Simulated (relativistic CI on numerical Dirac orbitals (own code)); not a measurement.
# Magnetism of Pa3+, 5f2, in a crystal field

Calculated by Dirac-Coulomb-Breit CI, orbitals from a KLI potential per configuration, model QED (radiative potential, 1s self-energy scaled to tabulated hydrogen-like ionisation energies), valence Slater integrals scaled by 0.85, one configuration in a parametric crystal field (own radial code).

Field parameters in Wybourne normalisation; cubic f-shell fields have B⁴₄ = √(5/14) B⁴₀ and B⁶₄ = −√(7/2) B⁶₀. The field is a parameter set, without covalency.

S is read from ⟨S²⟩ = S(S + 1).

Powder χT (cm³ K mol⁻¹) by Van Vleck's formula, with temperature-independent terms:

| Field | 2 K | 5 K | 10 K | 20 K | 50 K | 100 K | 200 K | 300 K |
| --- | --- | --- | --- | --- | --- | --- | --- | --- |
| D3h, B20 = 1660, B40 = -1460, B60 = -1860, B66 = 1270 cm⁻¹ | 0.936 | 1 | 1.09 | 1.14 | 1.21 | 1.32 | 1.46 | 1.53 |
| D3h, B20 = 390, B40 = 270, B60 = -2220, B66 = -710 cm⁻¹ | 0.597 | 0.629 | 0.684 | 0.793 | 1.07 | 1.33 | 1.53 | 1.6 |
| D4h, B20 = 5880, B40 = -990, B44 = -710, B60 = 500, B64 = 1430 cm⁻¹ | 0.311 | 0.719 | 1.04 | 1.2 | 1.27 | 1.31 | 1.37 | 1.43 |
| D4h, B20 = -3220, B40 = 5920, B44 = -630, B60 = 1080, B64 = -2120 cm⁻¹ | 0.0107 | 0.0267 | 0.0534 | 0.107 | 0.267 | 0.531 | 0.947 | 1.17 |
| D4h, B20 = 3680, B40 = -3340, B44 = 1360, B60 = -1400, B64 = -1140 cm⁻¹ | 0.0969 | 0.242 | 0.482 | 0.891 | 1.36 | 1.47 | 1.52 | 1.54 |
| Oh, B40 = -1610, B60 = 1640 cm⁻¹ | 1.03 | 1.03 | 1.04 | 1.06 | 1.11 | 1.2 | 1.35 | 1.45 |

Task: For D4h, B20 = -3220, B40 = 5920, B44 = -630, B60 = 1080, B64 = -2120 cm⁻¹: what effective moment follows at 300 K?

Result: μ_eff = √(8χT) = 3.06 μB. The LS value g√(J(J + 1)) of the free ion's ³H4 level is 3.58 μB. The ground level is a non-magnetic singlet, so χT starts at zero and rises through temperature-independent paramagnetism and the filling of excited levels.
